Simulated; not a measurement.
C₆H₁₂O, SMILES `C=COCCCC`. The species carries charge 0 and has multiplicity 1. The structure was optimised at the PBE0-D4/def2-TZVP level. It is one conformer, not always the lowest.

```xyz
19

C    -1.840   -2.105    1.426
C    -2.002   -1.035    0.653
O    -1.103   -0.084    0.351
C     0.183   -0.217    0.929
C     1.063    0.931    0.492
C     1.556    0.877   -0.950
C     0.491    1.112   -2.009
H    -2.677   -2.775    1.564
H    -0.914   -2.347    1.929
H    -2.948   -0.825    0.164
H     0.079   -0.227    2.022
H     0.619   -1.180    0.628
H     1.931    0.932    1.161
H     0.530    1.870    0.676
H     2.040   -0.092   -1.122
H     2.344    1.629   -1.066
H     0.934    1.127   -3.007
H    -0.011    2.071   -1.851
H    -0.277    0.338   -1.989
```

(1) What is the dipole moment at B3LYP/def2-TZVPP? (Estimate.)

(2) And with PBE, r2SCAN, ωB97M-V? (Estimate.)

(3) Give the Mulliken charges with B3LYP, PBE, ωB97M-V in def2-TZVPP. (Estimate.)

Results:

(1) The calculation gave: 0.95 D, with components (0.88, 0.05, 0.34) D in this frame, pointing from negative to positive charge.

(2) Computed: PBE 0.96 D, r2SCAN 0.98 D, ωB97M-V 0.93 D.

(3) Computed: 
```json
{"atom": "C1", "B3LYP": "-0.28", "PBE": "-0.26", "ωB97M-V": "-0.28"}
{"atom": "C2", "B3LYP": "0.06", "PBE": "0.03", "ωB97M-V": "0.08"}
{"atom": "O3", "B3LYP": "-0.28", "PBE": "-0.20", "ωB97M-V": "-0.27"}
{"atom": "C4", "B3LYP": "0.02", "PBE": "0.00", "ωB97M-V": "-0.06"}
{"atom": "C5", "B3LYP": "-0.09", "PBE": "-0.08", "ωB97M-V": "-0.19"}
{"atom": "C6", "B3LYP": "-0.09", "PBE": "-0.09", "ωB97M-V": "-0.15"}
{"atom": "C7", "B3LYP": "-0.23", "PBE": "-0.23", "ωB97M-V": "-0.30"}
{"atom": "H8", "B3LYP": "0.09", "PBE": "0.08", "ωB97M-V": "0.09"}
{"atom": "H9", "B3LYP": "0.08", "PBE": "0.07", "ωB97M-V": "0.08"}
{"atom": "H10", "B3LYP": "0.11", "PBE": "0.09", "ωB97M-V": "0.10"}
{"atom": "H11", "B3LYP": "0.09", "PBE": "0.09", "ωB97M-V": "0.13"}
{"atom": "H12", "B3LYP": "0.07", "PBE": "0.07", "ωB97M-V": "0.11"}
{"atom": "H13", "B3LYP": "0.06", "PBE": "0.07", "ωB97M-V": "0.09"}
{"atom": "H14", "B3LYP": "0.05", "PBE": "0.05", "ωB97M-V": "0.09"}
{"atom": "H15", "B3LYP": "0.04", "PBE": "0.04", "ωB97M-V": "0.07"}
{"atom": "H16", "B3LYP": "0.06", "PBE": "0.06", "ωB97M-V": "0.09"}
{"atom": "H17", "B3LYP": "0.08", "PBE": "0.08", "ωB97M-V": "0.10"}
{"atom": "H18", "B3LYP": "0.07", "PBE": "0.07", "ωB97M-V": "0.10"}
{"atom": "H19", "B3LYP": "0.08", "PBE": "0.08", "ωB97M-V": "0.10"}
```

B3LYP here is the variant with VWN-RPA as its local correlation; programs differ in this.

Wall-clock times of runs on this molecule (19 atoms): PBE0-D4/def2-TZVPP single point, 12 s; wB97M-V/def2-TZVPP single point, 16 s; PBE0-D4/def2-TZVP relaxation, 28 s. They ran on one NVIDIA H100 GPU, with 2 threads of AMD EPYC 7R13. The hosts and some GPUs were shared, so the times are rough. The program was a development build.
